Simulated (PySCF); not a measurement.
Here is a job for PySCF.
```python
from pyscf import gto, scf, dft

mol = gto.M(
    atom='''
Se   -0.32499505    0.23694298    0.17644579
Cl   -1.55314458   -1.69638058   -0.03985971
Cl    0.72235464    2.01762413   -0.83603265
Cl    1.48078005   -0.79512952    0.52300078
''',
    basis='3-21g',
    spin=1,
    verbose=4,
)

mf = dft.UKS(mol)
mf.xc = 'b3lyp'
mf.kernel()
```

**Question.** What <S^2> does B3LYP/3-21G (PySCF) give?

**Answer.** 0.754

**Question.** What is the computed total energy (B3LYP/3-21G)?

**Answer.** -3764.1463 Eh

**Question.** What is the computed Mulliken (on the basis functions themselves) charges in atom order (B3LYP/3-21G)?

**Answer.** Se1 0.58, Cl2 -0.24, Cl3 -0.24, Cl4 -0.10

**Question.** What nuclear repulsion energy does B3LYP/3-21G give?

**Answer.** 540.6409 Eh

**Question.** What number of basis functions does B3LYP/3-21G give?

**Answer.** 61

**Question.** Give the dipole moment at the level B3LYP/3-21G.

**Answer.** 1.28 D

These values belong to the state on which the SCF converged, which isn't shown to be the lowest.
